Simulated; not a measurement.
Program: an electronic-structure code.

input.yaml

```yaml
crystal:
  periodic: [false, false, false]
  atoms:
    - { symbol: C, position_ang: [-0.228912, -1.78904, -0.870401] }
    - { symbol: Si, position_ang: [1.204507, -0.621736, -0.64111] }
    - { symbol: C, position_ang: [0.550567, 1.104951, -0.112048] }
    - { symbol: O, position_ang: [-0.457895, 1.684276, -1.019868] }
    - { symbol: C, position_ang: [-0.161968, 1.004538, 1.349245] }
    - { symbol: O, position_ang: [-1.666489, 1.018405, 1.088287] }
    - { symbol: H, position_ang: [-1.143403, -1.284788, -1.222805] }
    - { symbol: H, position_ang: [-0.014868, -2.660755, -1.551486] }
    - { symbol: H, position_ang: [-0.563531, -2.312448, 0.024404] }
    - { symbol: H, position_ang: [2.017068, -0.451354, -1.813262] }
    - { symbol: H, position_ang: [2.090312, -1.088042, 0.439255] }
    - { symbol: H, position_ang: [1.338936, 1.891041, -0.000576] }
    - { symbol: H, position_ang: [-1.313618, 1.568319, -0.425757] }
    - { symbol: H, position_ang: [0.107504, 0.088458, 1.918134] }
    - { symbol: H, position_ang: [-0.009897, 1.894939, 2.024306] }
    - { symbol: H, position_ang: [-1.902341, 0.028432, 0.855594] }
basis:
  gaussian: { orbitals: STO-3G }
hamiltonian:
  xc: blyp
  dispersion: d4
md:
  timestep: 0.5
  n_steps: 25
  ensemble: nvt_langevin
  temperature: 300.0
  initial_velocities: maxwell_boltzmann
  seed: 194692
  masses: [{ species: H, mass: 2.014 }]
  temperature_schedule: [{ n_steps: 500, end_temperature: 100.0 }]
```

Launched with:

```bash
$ dft run input.yaml --threads 1 --pin off --max-ram 2048MiB --backend cpu --events-out ev --progress --plain --runs-dir out
```

Q: Does this input run?

A: The program refused the input.

```
Error: invalid value for `md.temperature_schedule`: takes 500 steps (the sum of its n_steps), more than the run's md.n_steps: 25 — raise that, or shorten the schedule
```

Run time: the BLYP-D4/STO-3G dynamics run behind this (16 atoms in its input) lasted 0.02 s of wall time on one thread of Intel Xeon Platinum 8375C (Ice Lake). The host was shared, and the program was a development build.
